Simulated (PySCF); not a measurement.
Level of theory: M06-2X/def2-TZVP // B3LYP-D3(BJ)/def2-SVP (PySCF).

```python
import json, numpy as np
from pyscf import gto, dft
from fastk import lowrank_exchange
atoms = """
O      3.509787    -0.735853    -0.694964
C      2.248593    -0.294619    -0.454526
C      2.053786     1.113505    -0.487774
C      0.806432     1.641692    -0.254796
C     -0.312355     0.806471     0.022926
C     -1.610546     1.328892     0.266832
C     -2.673157     0.490722     0.532967
C     -2.477344    -0.912474     0.565746
C     -1.229085    -1.451115     0.333128
C     -0.113087    -0.613848     0.055882
C      1.185515    -1.136907    -0.188077
H      3.525920    -1.700878    -0.647645
H      2.915598     1.748332    -0.701257
H      0.659774     2.724593    -0.281025
H     -1.752983     2.412563     0.239681
H     -3.667172     0.903853     0.719035
H     -3.324144    -1.570059     0.777286
H     -1.081028    -2.533964     0.359061
H      1.335494    -2.220905    -0.162485
"""
def scf(charge, spin, dm0=None):
    mol = gto.M(atom=atoms, basis='def2-tzvp', ecp={}, charge=charge, spin=spin, verbose=4, max_memory=3780)
    mf = dft.KS(mol, xc='m062x').density_fit(auxbasis="def2-universal-jkfit")
    mf.grids.level = 4
    mf.conv_tol = 1e-8
    mf.max_cycle = 60
    mf.kernel(dm0)
    if not mf.converged:
        mf = mf.newton().run(mf.mo_coeff, mf.mo_occ).undo_soscf()
    return mf
mf = scf(0, 0)
lowrank_exchange(mf)  # same exchange matrices as the stock routine, built faster for response steps
e, occ = np.ravel(mf.mo_energy), np.ravel(mf.mo_occ)
ev = 27.211386245988
occupied, empty = np.sort(e[occ > 0]) * ev, np.sort(e[occ == 0]) * ev
print("highest occupied levels (eV):", np.round(occupied[-6:], 3))
print("lowest empty levels (eV):", np.round(empty[:6], 3))
res = dict(converged=bool(mf.converged), energy=mf.e_tot, dispersion=float(mf.get_dispersion()) if mf.do_disp() else 0.0, nlc=bool(mf.do_nlc()), nao=mf.mol.nao, cycles=mf.cycles,
           occupied=occupied[-8:].tolist(), empty=empty[:8].tolist(), dipole=mf.dip_moment().tolist(), s2=float(mf.spin_square()[0]),
           mulliken=mf.mulliken_pop(verbose=3)[1].tolist(), meta_lowdin=mf.mulliken_meta(verbose=3)[1].tolist())
mf.grids = dft.gen_grid.Grids(mf.mol).set(level=2).build()  # coarser grid for the response steps
for singlet, n in ((True, 6), (False, 3)):
    td = mf.TDA(); td.singlet = singlet; td.nstates = n; td.conv_tol = 1e-4; td.kernel(); td.analyze(verbose=3)
    res["singlets" if singlet else "triplets"] = dict(e=(td.e * ev).tolist(), converged=np.ravel(td.converged).tolist(), f=td.oscillator_strength().tolist() if singlet else None)
dm = mf.make_rdm1()
res["vertical"] = []
for charge, spin in [(1, 1)]:
    ion = scf(charge, spin, np.array([dm / 2, dm / 2]) if dm.ndim == 2 else dm.sum(0))
    res["vertical"].append(dict(charge=charge, spin=spin, energy=ion.e_tot, converged=bool(ion.converged), s2=float(ion.spin_square()[0]), homo=float(np.ravel(ion.mo_energy)[np.ravel(ion.mo_occ) > 0].max() * ev)))
json.dump(res, open("result.json", "w"))
```

Output (fastk is a local helper that only speeds up exchange builds; the second block of atomic charges is the meta-Löwdin one):

```
nuclear repulsion = 542.90720277837
number of shells = 153
number of NR pGTOs = 570
number of NR cGTOs = 389
basis = def2-tzvp
ecp = {}

******** <class 'pyscf.df.df_jk.DFRKS'> ********
method = DFRKS
initial guess = minao
damping factor = 0
level_shift factor = 0
DIIS = <class 'pyscf.scf.diis.CDIIS'>
diis_start_cycle = 1
diis_space = 8
diis_damp = 0
SCF conv_tol = 1e-08
SCF conv_tol_grad = None
SCF max_cycles = 60
direct_scf = False
XC library pyscf.dft.libxc version 7.1.2
    S. Lehtola, C. Steigemann, M. J. T. Oliveira, and M. A. L. Marques,  SoftwareX 7, 1–5 (2018)
XC functionals = m062x
    Y. Zhao and D. G. Truhlar,  Theor. Chem. Acc. 120, 215 (2008)
    Y. Zhao and D. G. Truhlar,  Theor. Chem. Acc. 120, 215 (2008)
radial grids:
    Treutler-Ahlrichs [JCP 102, 346 (1995); DOI:10.1063/1.469408] (M4) radial grids

becke partition: Becke, JCP 88, 2547 (1988); DOI:10.1063/1.454033
grids dens level: 4
symmetrized grids: False
small_rho_cutoff = 0
Initial guess from minao.
tot grids = 440008
******** <class 'pyscf.df.df.DF'> ********
auxbasis = def2-universal-jkfit
init E= -463.638786286919
  HOMO = -0.239739339678895  LUMO = -0.0893561003382928  gap/eV = 4.09214
cycle= 1 E= -461.016099453589  delta_E= 2.62  |g|= 0.584  |ddm|= 4.23
  HOMO = -0.235619140247849  LUMO = 0.00308741693642389  gap/eV = 6.49554
cycle= 2 E= -461.033043041966  delta_E= -0.0169  |g|= 0.577  |ddm|= 2.17
  HOMO = -0.257935827213355  LUMO = -0.0133786178676623  gap/eV = 6.65474
cycle= 3 E= -461.089492349451  delta_E= -0.0564  |g|= 0.0917  |ddm|= 1.21
  HOMO = -0.266016541309298  LUMO = -0.0200864613221334  gap/eV = 6.69210
cycle= 4 E= -461.090790048785  delta_E= -0.0013  |g|= 0.0432  |ddm|= 0.154
  HOMO = -0.261848639475026  LUMO = -0.0161141158079978  gap/eV = 6.68678
cycle= 5 E= -461.09123039678  delta_E= -0.00044  |g|= 0.0103  |ddm|= 0.0458
  HOMO = -0.261883936870806  LUMO = -0.0157835616604771  gap/eV = 6.69673
cycle= 6 E= -461.091255258469  delta_E= -2.49e-05  |g|= 0.00408  |ddm|= 0.0114
  HOMO = -0.262000897474039  LUMO = -0.0159424089969917  gap/eV = 6.69559
cycle= 7 E= -461.091259716482  delta_E= -4.46e-06  |g|= 0.00086  |ddm|= 0.00429
  HOMO = -0.262032947235053  LUMO = -0.0159308255353814  gap/eV = 6.69678
cycle= 8 E= -461.091259952609  delta_E= -2.36e-07  |g|= 0.00037  |ddm|= 0.00149
  HOMO = -0.262017591103181  LUMO = -0.0159043696892418  gap/eV = 6.69708
cycle= 9 E= -461.091260006903  delta_E= -5.43e-08  |g|= 0.000118  |ddm|= 0.00062
  HOMO = -0.262024051980344  LUMO = -0.0159022225069059  gap/eV = 6.69732
cycle= 10 E= -461.091260013909  delta_E= -7.01e-09  |g|= 6.98e-05  |ddm|= 0.000283
  HOMO = -0.262029606291012  LUMO = -0.0159045212858828  gap/eV = 6.69740
Extra cycle  E= -461.091260013514  delta_E= 3.95e-10  |g|= 9.12e-05  |ddm|= 0.000159
converged SCF energy = -461.091260013514
highest occupied levels (eV): [-11.001 -10.619 -10.301  -9.403  -7.833  -7.13 ]
lowest empty levels (eV): [-0.433  0.468  1.36   1.564  2.275  2.573]
Dipole moment(X, Y, Z, Debye): -0.23511, -1.01899,  0.10268
 ** Mulliken atomic charges  **
charge of    0O =     -0.42459
charge of    1C =      0.23649
charge of    2C =     -0.19364
charge of    3C =     -0.17628
charge of    4C =      0.08553
charge of    5C =     -0.18516
charge of    6C =     -0.15761
charge of    7C =     -0.14112
charge of    8C =     -0.20281
charge of    9C =      0.07446
charge of   10C =     -0.23353
charge of   11H =      0.32462
charge of   12H =      0.15626
charge of   13H =      0.14239
charge of   14H =      0.13833
charge of   15H =      0.14326
charge of   16H =      0.14357
charge of   17H =      0.13438
charge of   18H =      0.13544
 ** Mulliken atomic charges  **
charge of    0O =     -0.47475
charge of    1C =      0.22947
charge of    2C =     -0.14901
charge of    3C =     -0.10321
charge of    4C =     -0.00924
charge of    5C =     -0.11347
charge of    6C =     -0.13127
charge of    7C =     -0.11636
charge of    8C =     -0.12719
charge of    9C =      0.01832
charge of   10C =     -0.19840
charge of   11H =      0.35020
charge of   12H =      0.13042
charge of   13H =      0.11950
charge of   14H =      0.11558
charge of   15H =      0.11907
charge of   16H =      0.11947
charge of   17H =      0.11353
charge of   18H =      0.10734
tot grids = 166264

******** <class 'pyscf.tdscf.rks.TDA'> for <class 'pyscf.df.df_jk.DFRKS'> ********
nstates = 6 singlet
deg_eia_thresh = 1.000e-03
wfnsym = None
conv_tol = 0.0001
eigh lindep = 1e-12
eigh level_shift = 0
eigh max_cycle = 100

Excitation energies (eV)
[4.50385599 4.95500485 6.12737024 6.22186263 6.29862513 6.466416  ]

** Singlet excitation energies and oscillator strengths **
Excited State   1:      4.50386 eV    275.28 nm  f=0.0385
Excited State   2:      4.95500 eV    250.22 nm  f=0.0420
Excited State   3:      6.12737 eV    202.34 nm  f=0.0520
Excited State   4:      6.22186 eV    199.27 nm  f=0.0003
Excited State   5:      6.29863 eV    196.84 nm  f=0.4406
Excited State   6:      6.46642 eV    191.74 nm  f=1.3172

******** <class 'pyscf.tdscf.rks.TDA'> for <class 'pyscf.df.df_jk.DFRKS'> ********
nstates = 3 triplet
deg_eia_thresh = 1.000e-03
wfnsym = None
conv_tol = 0.0001
eigh lindep = 1e-12
eigh level_shift = 0
eigh max_cycle = 100

Excitation energies (eV)
[3.33432375 4.04213824 4.30275121]

** Triplet excitation energies and oscillator strengths **
Excited State   1:      3.33432 eV    371.84 nm  f=0.0000
Excited State   2:      4.04214 eV    306.73 nm  f=0.0000
Excited State   3:      4.30275 eV    288.15 nm  f=0.0000

nuclear repulsion = 542.90720277837
number of shells = 153
number of NR pGTOs = 570
number of NR cGTOs = 389
basis = def2-tzvp
ecp = {}

******** <class 'pyscf.df.df_jk.DFUKS'> ********
method = DFUKS
initial guess = minao
damping factor = 0
level_shift factor = 0
DIIS = <class 'pyscf.scf.diis.CDIIS'>
diis_start_cycle = 1
diis_space = 8
diis_damp = 0
SCF conv_tol = 1e-08
SCF conv_tol_grad = None
SCF max_cycles = 60
direct_scf = False
number electrons alpha = 38  beta = 37
XC library pyscf.dft.libxc version 7.1.2
    S. Lehtola, C. Steigemann, M. J. T. Oliveira, and M. A. L. Marques,  SoftwareX 7, 1–5 (2018)
XC functionals = m062x
    Y. Zhao and D. G. Truhlar,  Theor. Chem. Acc. 120, 215 (2008)
    Y. Zhao and D. G. Truhlar,  Theor. Chem. Acc. 120, 215 (2008)
radial grids:
    Treutler-Ahlrichs [JCP 102, 346 (1995); DOI:10.1063/1.469408] (M4) radial grids

becke partition: Becke, JCP 88, 2547 (1988); DOI:10.1063/1.454033
grids dens level: 4
symmetrized grids: False
small_rho_cutoff = 0
tot grids = 440008
******** <class 'pyscf.df.df.DF'> ********
auxbasis = def2-universal-jkfit
init E= -461.091260013514
  alpha nocc = 38  HOMO = -0.262025998566223  LUMO = -0.0159004947988457
  beta  nocc = 37  HOMO = -0.287854002871494  LUMO = -0.26202599856623

WARN: HOMO -0.262025998566223 >= LUMO -0.26202599856623

cycle= 1 E= -460.771751222778  delta_E= 0.32  |g|= 0.183  |ddm|= 0.464
  alpha nocc = 38  HOMO = -0.498268219274408  LUMO = -0.219105138801851
  beta  nocc = 37  HOMO = -0.493607927569101  LUMO = -0.376502956553914
  HOMO = -0.493607927569  LUMO = -0.376502956554  gap/eV = 3.18659
cycle= 2 E= -460.781848962934  delta_E= -0.0101  |g|= 0.167  |ddm|= 0.586
  alpha nocc = 38  HOMO = -0.462055263378246  LUMO = -0.186637231986555
  beta  nocc = 37  HOMO = -0.4664647011281  LUMO = -0.334928796217234
  HOMO = -0.462055263378  LUMO = -0.334928796217  gap/eV = 3.45929
cycle= 3 E= -460.79620877591  delta_E= -0.0144  |g|= 0.0359  |ddm|= 0.153
  alpha nocc = 38  HOMO = -0.459395955167819  LUMO = -0.18177894662368
  beta  nocc = 37  HOMO = -0.462114654936688  LUMO = -0.32976057010222
  HOMO = -0.459395955168  LUMO = -0.329760570102  gap/eV = 3.52756
cycle= 4 E= -460.796865363582  delta_E= -0.000657  |g|= 0.0158  |ddm|= 0.0409
  alpha nocc = 38  HOMO = -0.458948102580112  LUMO = -0.179968828622986
  beta  nocc = 37  HOMO = -0.461514064436244  LUMO = -0.326376374541201
  HOMO = -0.45894810258  LUMO = -0.326376374541  gap/eV = 3.60746
cycle= 5 E= -460.79709363024  delta_E= -0.000228  |g|= 0.00638  |ddm|= 0.0358
  alpha nocc = 38  HOMO = -0.459431749081723  LUMO = -0.180072603954528
  beta  nocc = 37  HOMO = -0.462123699226737  LUMO = -0.325635603179776
  HOMO = -0.459431749082  LUMO = -0.32563560318  gap/eV = 3.64078
cycle= 6 E= -460.797144128653  delta_E= -5.05e-05  |g|= 0.00382  |ddm|= 0.0135
  alpha nocc = 38  HOMO = -0.459997828699649  LUMO = -0.180041713893804
  beta  nocc = 37  HOMO = -0.462404562863252  LUMO = -0.325174107283281
  HOMO = -0.4599978287  LUMO = -0.325174107283  gap/eV = 3.66874
cycle= 7 E= -460.7971705763  delta_E= -2.64e-05  |g|= 0.00152  |ddm|= 0.01
  alpha nocc = 38  HOMO = -0.460066272817559  LUMO = -0.179971462458717
  beta  nocc = 37  HOMO = -0.462466657156902  LUMO = -0.325008375691493
  HOMO = -0.460066272818  LUMO = -0.325008375691  gap/eV = 3.67511
cycle= 8 E= -460.797176875057  delta_E= -6.3e-06  |g|= 0.000909  |ddm|= 0.00513
  alpha nocc = 38  HOMO = -0.460090331830589  LUMO = -0.180034414545069
  beta  nocc = 37  HOMO = -0.4625387969385  LUMO = -0.324995426241887
  HOMO = -0.460090331831  LUMO = -0.324995426242  gap/eV = 3.67612
cycle= 9 E= -460.797179705979  delta_E= -2.83e-06  |g|= 0.000731  |ddm|= 0.00256
  alpha nocc = 38  HOMO = -0.46003370063061  LUMO = -0.180015655731861
  beta  nocc = 37  HOMO = -0.462517438331609  LUMO = -0.324990604348539
  HOMO = -0.460033700631  LUMO = -0.324990604349  gap/eV = 3.67471
cycle= 10 E= -460.797182463267  delta_E= -2.76e-06  |g|= 0.000445  |ddm|= 0.00317
  alpha nocc = 38  HOMO = -0.459983830810909  LUMO = -0.180017630555923
  beta  nocc = 37  HOMO = -0.46251801506078  LUMO = -0.324991413939294
  HOMO = -0.459983830811  LUMO = -0.324991413939  gap/eV = 3.67333
cycle= 11 E= -460.797184338573  delta_E= -1.88e-06  |g|= 0.000327  |ddm|= 0.00294
  alpha nocc = 38  HOMO = -0.459922551904034  LUMO = -0.180008215517802
  beta  nocc = 37  HOMO = -0.46249912486741  LUMO = -0.324981715283744
  HOMO = -0.459922551904  LUMO = -0.324981715284  gap/eV = 3.67193
cycle= 12 E= -460.797185583514  delta_E= -1.24e-06  |g|= 0.000246  |ddm|= 0.00274
  alpha nocc = 38  HOMO = -0.459864402258882  LUMO = -0.180001607468871
  beta  nocc = 37  HOMO = -0.462492328859398  LUMO = -0.324965606885709
  HOMO = -0.459864402259  LUMO = -0.324965606886  gap/eV = 3.67078
cycle= 13 E= -460.797186242226  delta_E= -6.59e-07  |g|= 0.000163  |ddm|= 0.00235
  alpha nocc = 38  HOMO = -0.459843715836378  LUMO = -0.18000347942996
  beta  nocc = 37  HOMO = -0.462490573720896  LUMO = -0.324968570727098
  HOMO = -0.459843715836  LUMO = -0.324968570727  gap/eV = 3.67014
cycle= 14 E= -460.797186455711  delta_E= -2.13e-07  |g|= 9.16e-05  |ddm|= 0.00141
  alpha nocc = 38  HOMO = -0.459831695259014  LUMO = -0.180001569613061
  beta  nocc = 37  HOMO = -0.462486523296985  LUMO = -0.324970910657427
  HOMO = -0.459831695259  LUMO = -0.324970910657  gap/eV = 3.66975
cycle= 15 E= -460.797186511467  delta_E= -5.58e-08  |g|= 5.97e-05  |ddm|= 0.000699
  alpha nocc = 38  HOMO = -0.459824757325107  LUMO = -0.180001087562268
  beta  nocc = 37  HOMO = -0.462488689698908  LUMO = -0.324967343040633
  HOMO = -0.459824757325  LUMO = -0.324967343041  gap/eV = 3.66966
cycle= 16 E= -460.79718652348  delta_E= -1.2e-08  |g|= 3.45e-05  |ddm|= 0.0003
  alpha nocc = 38  HOMO = -0.459824409127899  LUMO = -0.18000093836477
  beta  nocc = 37  HOMO = -0.462489548617775  LUMO = -0.324967505412044
  HOMO = -0.459824409128  LUMO = -0.324967505412  gap/eV = 3.66964
cycle= 17 E= -460.797186527062  delta_E= -3.58e-09  |g|= 1.9e-05  |ddm|= 0.000127
  alpha nocc = 38  HOMO = -0.459824478249726  LUMO = -0.180000189220401
  beta  nocc = 37  HOMO = -0.462489821048809  LUMO = -0.324968187462662
  HOMO = -0.45982447825  LUMO = -0.324968187463  gap/eV = 3.66963
Extra cycle  E= -460.797186527657  delta_E= -5.95e-10  |g|= 2.16e-05  |ddm|= 4.88e-05
converged SCF energy = -460.797186527657  <S^2> = 0.77084208  2S+1 = 2.0207346
```

Cost: around 70 core-minutes (rough).
